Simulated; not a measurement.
Harmonic frequencies (cm⁻¹) at PBE0-D4/def2-TZVP from the program: 88, 223, 229, 241, 264, 353, 429, 516, 686, 780, 902, 950, 1008, 1032, 1102, 1146, 1172, 1208, 1331, 1360, 1380, 1391, 1405, 1416, 1474, 1482, 1488, 1494, 3035, 3046, 3066, 3066, 3143, 3143, 3160, 3160.

Each molecule was computed in one conformer, which needn't be the lowest.

Q: Which molecule is it?
A. `C/C(F)=C(/C)F`
B. `F[C@H]1C=CC[C@@H]1F`
C. `C[C@@H](F)[C@@H](C)F`
D. `CCC(F)CF`

A: C.

Wall-clock times of runs on species here: PBE0-D4/def2-TZVP vibrational analysis (4 runs), 2.4 to 4 min each. They ran on 4 threads of various AMD EPYC, Arm Neoverse and Intel Xeon processors. Shared hosts; development build.
